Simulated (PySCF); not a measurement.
C2H8AlFO (SMILES O.[CH3][Al]([CH3])[F]), singlet, geometry from GFN2-xTB (such geometries of metal compounds can be far from the true shape).

Here is a job for PySCF.
```python
from pyscf import gto, scf, dft
from pyscf.prop import polarizability

mol = gto.M(
    atom='''
Al    0.200979    0.171223   -0.000405
F     1.104581   -0.678874   -1.133715
C     0.761664    0.003247    1.910515
H     1.167319   -0.978499    2.171286
H    -0.053133    0.200576    2.611222
H     1.543972    0.724195    2.158769
C    -0.768301    1.793039   -0.651872
H    -1.632546    2.048212   -0.033979
H    -1.132294    1.711645   -1.680107
H    -0.123118    2.674398   -0.633272
O    -1.174336   -1.238798   -0.164103
H    -2.036444   -1.482419    0.180484
H    -0.853204   -1.881471   -0.804745
''',
    basis='6-31g',
    charge=0,
    spin=0,
    verbose=4,
)

mf = dft.RKS(mol)
mf.xc = 'b3lyp'
mf.kernel()
alpha = mf.Polarizability().polarizability()[2, 2]
print('alpha_zz =', alpha)
```

Task: Predict the dipole moment from PySCF with B3LYP/6-31G, polarisability.

Result: 5.07 D

Task: What total energy does B3LYP/6-31G, polarisability give?

Result: -498.5705 Eh

Task: Give the number of basis functions at the level B3LYP/6-31G, polarisability.

Result: 65

Task: What is the computed HOMO energy (B3LYP/6-31G, polarisability)?

Result: -6.62 eV

Task: Predict the nuclear repulsion energy from B3LYP/6-31G, polarisability.

Result: 239.9622 Eh
